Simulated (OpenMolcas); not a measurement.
# Rn²⁺: effect of correlating more closed shells

* Program: OpenMolcas
* Basis: ANO-RCC-VQZP [9s8p6d4f3g]
* Scalar Hamiltonian: DKH2, point nucleus
* Active space: 6 electrons in 9 orbitals (RAS2 6s 6p; RAS3 6d, at most 2 electrons)
* State averaging: 2S+1 = 3 even, 3 roots; 2S+1 = 1 even, 6 roots; 2S+1 = 3 odd, 3 roots; 2S+1 = 1 odd, 3 roots
* Spin-orbit coupling: RASSI with atomic mean-field integrals over the reference wave functions, term energies averaged over their components

Methods on the same reference wave functions:
A. RASSCF
B. SS-RASPT2, IPEA 0.25 Eh, imaginary shift 0.1 Eh (closed shells correlated: 5d)
C. SS-RASPT2, IPEA 0.25 Eh, imaginary shift 0.1 Eh (closed shells correlated: 4f 5s 5p 5d)

Energies in cm-1 above 6s2 6p4 3P2.

```csv
Level,A,B,C
6s2 6p4 3P2,0.0,0.0,0.0
6s2 6p4 3P0 [54 %],11674,11530,11410
6s2 6p4 3P1,26993,27420,27450
6s2 6p4 1D2,35151,33980,33900
6s2 6p4 1S0 [54 %],68139,67880,67730
```

Between B and C the level of the table that moves most is 6s2 6p4 1S0 [54 %], by 150 cm-1 (lowest in C, highest in B). Moves below CASPT2's spread within the term are not significant.

From A to B the spin-free energies of the other terms of 6s2 6p4 shown, above 3P, scale by factors of 0.82 to 0.95.

The lowest spin-free term lies below A's lowest term by 0.529 hartree in B, 0.921 hartree in C.

What an inner shell adds also hangs on whether the basis holds functions to correlate it.

CASPT2 does not keep the components of a term degenerate, so their means are used; among the terms shown or strongly mixed into the levels shown the widest spread is 73 cm-1 (6s2 6p4 1D, C). The run also gave levels led by 6s2 6p3 6d, which use shells meant for correlation; these and all levels above them are left out. Spin-orbit splittings of 6p shells tend to come out small when the coupling is added on scalar orbitals. Only configurations of the active space appear. Levels that lie high or do not pair safely by name in every column are left out.

A share in square brackets marks a mixed level and gives the weight of the term that names it, the lowest over the columns.

Timing: 3 timed runs behind this took 32 to 57 s of wall time each, on one thread (processor not recorded).
